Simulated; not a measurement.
C₂H₆O₂Si (`COC1O[SiH2]1`). Charge 0, multiplicity 1.

Cartesian coordinates in Å:
```
C -1.036 -1.558 0.009
O -0.761 -0.298 -0.577
C 0.502 0.148 -0.311
O 0.710 0.611 1.069
Si 0.809 1.903 0.023
H -1.002 -1.497 1.100
H -2.036 -1.847 -0.310
H -0.315 -2.311 -0.332
H 1.285 -0.565 -0.589
H 2.140 2.532 -0.130
H -0.298 2.881 0.048
```

Task: List the harmonic frequencies (cm⁻¹, unscaled) at PBE0-D4/def2-TZVP. (Estimate.)

Result: the program gave: 110, 171, 203, 368, 471, 558, 624, 659, 760, 795, 945, 995, 1051, 1126, 1171, 1212, 1231, 1358, 1467, 1479, 1502, 2249, 2272, 3018, 3062, 3094, 3153.

Task: Is this a minimum?

Result: Yes, all 27 modes are real.

Task: Give the ideal-gas thermochemistry at 298.15 K and 1 bar (rigid rotor, harmonic oscillator; point group C1, symmetry number 1).

Result: Zero-point energy 210.0 kJ/mol; H(298) − E = 228.6 kJ/mol; entropy 323.2 J/(mol·K), of which translation 165.0, rotation 108.4, vibration 49.8; G(298) − E = 132.2 kJ/mol.

Wall times of runs on this molecule (11 atoms): PBE0-D4/def2-TZVP relaxation, 21 s; PBE0-D4/def2-TZVP vibrational analysis, 1.9 min. They ran on 4 threads of Arm Neoverse V2. The hosts were shared with other jobs. The program was a development build.
